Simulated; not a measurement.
The numbers below are computed, except where a source is named.
The einsteinium ion Es3+ is in [Rn] 5f(5/2: 6, 7/2: 4). Code: a radial shooting solver on a logarithmic mesh with Libxc functionals. Model: Dirac Kohn-Sham, PBE, spin-unpolarised, spherical densities, finite nucleus; Fermi nuclear charge, rms radius of each element as measured or else 0.836 A^(1/3) + 0.57 fm. Sub-shells are occupied by j as written (lower j first in brackets). One electron is removed from 6p1/2, 6p3/2, 5f5/2, 5f7/2 in turn, with full relaxation. Which removal costs least, and what does each cost?

Answer. 5f7/2 40.530 eV; 5f5/2 42.547 eV; 6p3/2 55.075 eV; 6p1/2 70.496 eV. The 5f7/2 electron leaves first.

Timing: 5 timed runs behind this took 0.2 to 0.22 s of wall time each (median 0.21 s), on one thread (processor not recorded).
